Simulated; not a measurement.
Reactions of CH9BSiSn, SMILES `C[B]([SiH3])[SnH3]`.

Calculated with an electronic-structure code (gas phase, PBE0-D4/def2-TZVP geometries, no zero-point term in ΔE). CCSD(T)/CBS is the MP2 limit (def2-TZVPP, def2-QZVPP) plus CCSD(T) − MP2 in def2-TZVPP, frozen cores. This one scheme is used for every species. Functionals use def2-TZVPP. No spin–orbit coupling; open shells (•) take unrestricted orbitals. def2 core potentials past Kr. For Se, Sn outer-core shells are correlated without core-valence functions, which leaves a few kJ/mol of doubt a bond. Scalar relativity is left out up to krypton. Each species was taken in one conformer, which may not be the lowest.

```
                                                                 reaction  HF/CBS(def2) (kJ/mol)  PBE-D4 (kJ/mol)
`C[B]([SiH3])[SnH3]` + `B[S][AlH2]` → `B[B]([SiH3])[SnH3]` + `C[S][AlH2]`                    127               97
`C[B]([SiH3])[SnH3]` + `[SiH3][SeH]` → `[SeH][SnH3]` + `CB([SiH3])[SiH3]`                    -14               -9
                         `C[B]([SiH3])[SnH3]` → `C[B][SiH3]`• + `[SnH3]`•                    191              287
          `C[B]([SiH3])[SnH3]` + `C#CNC` → `CNB(C)[SiH3]` + `C#[C][SnH3]`                   -213             -191
            `C[B]([SiH3])[SnH3]` + `N=C=O` → `CB[SiH3]` + `O=C=[N][SnH3]`                    -83              -29
    `C[B]([SiH3])[SnH3]` + `CC[Si]OC` → `CC[Si]O[SiH3]` + `C[B](C)[SnH3]`                   -232             -191
          `C[B]([SiH3])[SnH3]` + `C[SiH3]` → `C[SiH2][SnH3]` + `CB[SiH3]`                    -32              -27
     `C[B]([SiH3])[SnH3]` + `[SiH3]S` → `[SH][SnH3]` + `CB([SiH3])[SiH3]`                      1                3
                        `C[B]([SiH3])[SnH3]` + H₂ → `CB[SiH3]` + `[SnH4]`                    -57              -11
                 `C[B]([SiH3])[SnH3]` + CH₃OH → `C[O][SnH3]` + `CB[SiH3]`                    -34               -4
```

**Question.** Give the CCSD(T)/CBS values in the same order. (Estimate.)

**Answer.** Computed: 112, -4, 309, -216, -45, -216, -23, 10, -12, -11 kJ/mol.

Largest T1 diagnostic: 0.018, for `N=C=O`.

Wall-clock times of runs on species here (2 to 15 atoms): PBE-D4/def2-TZVPP single point (26 runs), 0.1 to 3.6 s each on 2 to 4 threads, plus one NVIDIA H100 GPU for one of the runs; CCSD(T)/def2-TZVPP single point (26 runs), 0.1 s to 17 min each on 2 to 4 threads, plus one NVIDIA H100 GPU for 3 of the runs; MP2/def2-QZVPP single point (19 runs), 4.4 to 40 s each on 2 to 4 threads; PBE0-D4/def2-TZVP vibrational analysis (24 runs), 0.15 s to 4.3 min each on 2 to 4 threads, plus one NVIDIA H100 GPU for one of the runs. They ran on various AMD EPYC and Arm Neoverse processors (where recorded). Some hosts and some GPUs were shared with other jobs. The program was a development build.
